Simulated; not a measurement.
`O=[C]([SeH])[InH][OH]` + `N[SiH2]S` → `[OH][InH][SH]` + `N[SiH2]C(=O)[SeH]`  (redistribution)

Gas-phase electronic energies from the program, PBE0-D4/def2-TZVP geometries. CCSD(T)/CBS adds triple-zeta CCSD(T) − MP2 to the extrapolated MP2 energy (def2 sets, frozen cores). Functionals use def2-TZVPP. B3LYP here is the variant with VWN-RPA as its local correlation; programs differ in this. def2 core potentials past Kr. For In, Se outer-core shells are correlated without core-valence functions, which leaves a few kJ/mol of doubt a bond. Scalar relativity is left out up to krypton. Each species was taken in one conformer, which may not be the lowest.

```
             level  ΔE (kJ/mol)
         r2SCAN-D4        -38.7
           ωB97M-V        -40.2
               PBE        -33.1
             B3LYP        -36.8
CCSD(T)/def2-TZVPP        -39.6
     HF/def2-QZVPP        -49.2
    MP2/def2-QZVPP        -39.6
      HF/CBS(def2)        -49.2
```

Question: What does CCSD(T)/CBS give? (Best estimate.)

Answer: Computed: -41.3 kJ/mol. The listed levels differ from it by 2.6, 1.1, 8.2, 4.5, 1.7, -7.9, 1.7, -7.9 kJ/mol.

Largest T1 diagnostic among the species: 0.017.

From PBE to PBE0 (25 % exact exchange), in def2-TZVPP and without D4, ΔE moves by −5.1 kJ/mol. In def2-TZVPP, CCSD(T) changes the Hartree–Fock value by +9.5 kJ/mol (the triples alone add +1.6 kJ/mol) and MP2 changes it by +10.5 kJ/mol.

CCSD(T)/CBS has its own doubt, a few kJ/mol and more with outer-core shells, so smaller differences from it don't rank the levels.

Wall times of runs on species here (6 to 10 atoms): PBE0-D4/def2-TZVPP single point (4 runs), 2.1 to 11 s each; wB97M-V/def2-TZVPP single point (4 runs), 6.5 to 38 s each; MP2/def2-QZVPP single point (3 runs), 14 to 56 s each; PBE0-D4/def2-TZVP vibrational analysis (2 runs), 75 s to 6.2 min each. They ran on 2 to 4 threads of various AMD EPYC, Arm Neoverse and Intel Xeon processors. The hosts were shared, and the program was a development build.
